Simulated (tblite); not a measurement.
Method: GFN2-xTB as coded in tblite; computed harmonic values from a numerical Hessian at the method's own geometry, unscaled. Errors from tens to a few hundred cm⁻¹ against measured bands are possible. Modes of hydrogen on phosphorus and silicon can be 10 to 20 % off. One conformer each. Thermal functions are those of the rigid rotor and harmonic oscillator, without mixing of conformers.

Task: Order these by their heat capacity Cp at 298.15 K, highest first (cal/(mol K)).
A. `O=C1C=C[C@@H]1F`
B. `CC(C)(C)[P-]P`
C. `CC[S@@](=O)C[SiH2]C(C)C`
D. `C=C[P@@H+](P)CC`
E. `C[SiH2][C@H](C#N)CC(F)(F)F`

Result: C (50.9), E (44.9), D (36.0), B (34.9), A (19.9).

```tsv
SMILES	atoms	mass (u)	symmetry number	modes under 300 cm⁻¹	ZPE (kcal/mol)	S translation (cal/(mol K))	S rotation	S vibration	S	Cp
CC[S@@](=O)C[SiH2]C(C)C	25	164.07	1	12	129.7	41.2	30.7	44.5	116.4	50.9
C[SiH2][C@H](C#N)CC(F)(F)F	18	167.04	1	9	75.5	41.3	30.5	38.4	110.2	44.9
C=C[P@@H+](P)CC	17	121.03	1	8	83.4	40.3	28.6	29.0	97.9	36.0
CC(C)(C)[P-]P	17	121.03	1	8	86.0	40.3	28.1	24.7	93.2	34.9
O=C1C=C[C@@H]1F	9	86.02	1	2	36.7	39.3	26.1	8.1	73.5	19.9
```

Entropies and Cp are for 298.15 K and 1 bar.

Timing: 4 of the runs behind this (GFN2-xTB harmonic vibrations; inputs of 9 to 25 atoms) took 0.13 to 1.4 s of wall time each, on one thread of AMD EPYC 7R43 or Arm Neoverse V1. The hosts were shared, so the times are rough.
